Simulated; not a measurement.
Z-matrix (Å, degrees):
```
Si
N 1 1.769
Si 1 2.345 2 109.4
H 1 1.483 2 107.1 3 -121.2
H 1 1.491 2 110.9 3 121.1
B 2 1.403 1 121.5 3 135.4
C 2 1.422 1 116.5 3 -42.6
H 3 1.487 1 109.8 2 -44.0
H 3 1.486 1 111.9 2 77.4
H 3 1.489 1 108.7 2 -162.8
H 6 1.196 2 118.7 1 0.4
H 6 1.196 2 119.6 1 179.9
C 7 1.391 2 120.3 1 -48.2
C 7 1.391 2 120.5 1 130.2
C 13 1.386 7 120.3 2 178.7
H 13 1.085 7 119.6 2 -2.5
C 14 1.384 7 120.2 2 -179.1
H 14 1.083 7 119.2 2 0.4
C 15 1.386 13 120.3 7 0.2
H 15 1.084 13 119.5 7 179.8
H 17 1.084 14 119.5 7 -180.0
H 19 1.083 15 120.3 13 180.0
```

Total charge 0; spin multiplicity 1.

Question: List the PBE/def2-TZVPP orbital energies in eV (the Gaussian-basis code of the program). (Best estimate.)

Answer: the program gave: Occupied: -1780.04, -1779.50, -381.05, -270.29, -269.26, -269.24, -269.24, -269.19, -269.15, -176.71, -137.76, -137.29, -94.51, -94.47, -94.47, -94.02, -94.01, -94.01, -22.99, -21.12, -18.75, -18.23, -15.39, -15.11, -14.06, -13.45, -12.80, -12.23, -11.42, -10.94, -10.67, -10.47, -9.93, -9.14, -8.98, -8.83, -8.61, -8.49, -8.31, -7.99, -7.43, -6.95, -6.57, -6.05. Lowest empty: -1.68, -1.51, -1.05, -0.84, -0.43, -0.07, 0.19, 0.64.
